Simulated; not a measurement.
Start from `C[SiH]1CO[SiH2]1` and change one atom or group to get `Cl[SiH]1CO[SiH2]1`.

PBE0-D4/def2-TZVP geometries, multiplicity 1.

```tsv
property	`C[SiH]1CO[SiH2]1`
HOMO energy (ωB97M-V/def2-TZVPP) / eV	-9.46
size of the dipole moment (B3LYP/def2-TZVPP) / D	2.20
HOMO–LUMO gap (PBE0/def2-TZVPP) / eV	7.16
HOMO energy (B3LYP/def2-TZVPP) / eV	-7.24
LUMO energy (B3LYP/def2-TZVPP) / eV	-0.45
LUMO energy (PBE0/def2-TZVPP) / eV	-0.26
```

Problem. What does the change do to each property? (Best estimate.)

Solution. The program gave:
```tsv
property	`Cl[SiH]1CO[SiH2]1`	shift
HOMO energy (ωB97M-V/def2-TZVPP) / eV	-9.77	-0.31
size of the dipole moment (B3LYP/def2-TZVPP) / D	0.77	-1.43
HOMO–LUMO gap (PBE0/def2-TZVPP) / eV	7.08	-0.08
HOMO energy (B3LYP/def2-TZVPP) / eV	-7.55	-0.31
LUMO energy (B3LYP/def2-TZVPP) / eV	-0.83	-0.38
LUMO energy (PBE0/def2-TZVPP) / eV	-0.66	-0.40
```

With PBE0 the HOMO falls by 0.32 eV and the LUMO falls by 0.40 eV, so the gap narrows by about 0.08 eV. PBE moves the HOMO by -0.26 eV and ωB97M-V by -0.31 eV. Dipoles are sizes alone; their direction can turn.

B3LYP here is the variant with VWN-RPA as its local correlation; programs differ in this.

Positive LUMOs are unbound, so they and the gaps depend on the basis.

Wall-clock times of runs on species here (10 to 13 atoms): PBE0-D4/def2-TZVPP single point (2 runs), 3.3 to 4.2 s each; wB97M-V/def2-TZVPP single point (2 runs), 14 s each; PBE0-D4/def2-TZVP relaxation (2 runs), 23 to 46 s each. They ran on 4 threads of Arm Neoverse V1 or Arm Neoverse V2. The hosts were shared, so the times are rough. The program was a development build.
